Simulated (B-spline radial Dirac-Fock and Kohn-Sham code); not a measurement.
**Magnetic form factor of the 4d shell of Ra⁴⁴⁺**

System: the Ra⁴⁴⁺ ion in the configuration [Kr] 4d8.

Input of the calculation (task.json; shells as n, l, electrons):

```json
{"items": [{
  "Z": 88,
  "q": 44,
  "cfg": [[1, 0, 2], [2, 0, 2], [2, 1, 6], [3, 0, 2], [3, 1, 6], [3, 2, 10], [4, 0, 2], [4, 1, 6], [4, 2, 8]],
  "A": 226,
  "rrms": 5.7211,
  "do": ["scatter"],
  "s": [0.0, 0.05, 0.1, 0.15, 0.2, 0.25, 0.3, 0.35, 0.4, 0.45, 0.5, 0.6, 0.7, 0.8, 0.9, 1.0, 1.1, 1.2, 1.4, 1.6, 1.8, 2.0, 2.5, 3.0, 3.5, 4.0, 5.0, 6.0],
  "pz": [0, 0.1, 0.15, 0.21, 0.31, 0.46, 0.67, 0.97, 1.4, 2.1, 3.0, 4.4, 6.5, 9.4, 14.0, 20.0, 29.0, 43.0, 63.0, 92.0, 130.0],
  "hv_scatter": [1000, 8047.8, 10000, 17479.3, 20000, 100000, 200000, 1000000]
}]}
```

Launch: `python xray_run.py task.json out`

These are calculated numbers from an atomic code on a B-spline grid; the model is Dirac-Fock orbitals of the configuration average with a finite nucleus. ⟨j_K⟩ is the integral of the 4d radial density with the spherical Bessel function j_K(4πsr), s = sin θ/λ.

```
s (Å⁻¹)    ⟨j0⟩    ⟨j2⟩    ⟨j4⟩
      0  1.0000  0.0000  0.0000
   0.05  0.9976  0.0010  0.0000
    0.1  0.9905  0.0038  0.0000
   0.15  0.9787  0.0085  0.0000
    0.2  0.9624  0.0149  0.0001
   0.25  0.9418  0.0230  0.0002
    0.3  0.9171  0.0326  0.0004
   0.35  0.8887  0.0435  0.0007
    0.4  0.8569  0.0556  0.0012
   0.45  0.8220  0.0686  0.0019
    0.5  0.7845  0.0823  0.0028
    0.6  0.7032  0.1110  0.0055
    0.7  0.6165  0.1398  0.0096
    0.8  0.5280  0.1670  0.0152
    0.9  0.4407  0.1910  0.0224
      1  0.3575  0.2106  0.0312
    1.1  0.2809  0.2249  0.0413
    1.2  0.2124  0.2335  0.0524
    1.4  0.1039  0.2332  0.0760
    1.6  0.0345  0.2126  0.0983
```

Radial moments of the shell: ⟨r²⟩ = 0.1298, ⟨r⁴⟩ = 0.02466, ⟨r⁶⟩ = 0.006186 in powers of bohr.
